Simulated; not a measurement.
**Abstraction of Cl: C2H5AlCl2 + Ga(CH3)Cl → C2H5AlCl + Ga(CH3)Cl2**

Species: C2H5AlCl2 (ethylaluminum dichloride) `C[CH2][Al]([Cl])[Cl]`, singlet; Ga(CH3)Cl, doublet; C2H5AlCl `C[CH2][Al][Cl]`, doublet; Ga(CH3)Cl2, singlet. A radical takes Cl: the energy is the difference in strength between the Al–Cl bond broken and the Ga–Cl bond made.

Shapes, held fixed at every level: PBE0-D4/def2-TZVP. Flexible molecules stand in one conformer, not always the lowest. Programs: an electronic-structure code. Electronic energies: no zero-point or thermal term.

```csv
level,kind,ΔE (kJ/mol),less CCSD(T)/def2-TZVPP
HF/def2-SVP,Hartree–Fock,+57.5,+0.9
SPW92/def2-TZVPP,LDA,+51.8,-4.8
PBE-D4/def2-TZVPP,GGA,+55.5,-1.1
r2SCAN-D4/def2-TZVPP,meta-GGA,+60.2,+3.6
B3LYP-D4/def2-TZVPP,global hybrid,+63.4,+6.8
BHLYP-D4/def2-TZVPP,global hybrid,+62.0,+5.4
CCSD/def2-SVP,coupled cluster or CI,+53.9,-2.7
CCSD(T)/def2-TZVPP,coupled cluster or CI,+56.6,0.0
```

The highest level, CCSD(T)/def2-TZVPP, gives ΔE = +56.6 kJ/mol; the levels span +51.8 to +63.4. The column of differences is taken from that level and isn't an error. No measured value is set beside it here. Open shells run unrestricted unless RO is named. Relativity is left out for Ga unless named. Correlated rows may include outer-core shells of Ga, which these sets cover unevenly.

Timing: 30 timed runs behind this (inputs of 6 to 10 atoms) needed 1.1 s to 3.2 min of wall time each (median 4.3 s), on 2 to 4 threads of various AMD EPYC, Arm Neoverse and Intel Xeon processors (where recorded), plus one NVIDIA H100 GPU for one of the runs. Some hosts and some GPUs were shared with other jobs. The program was a development build.
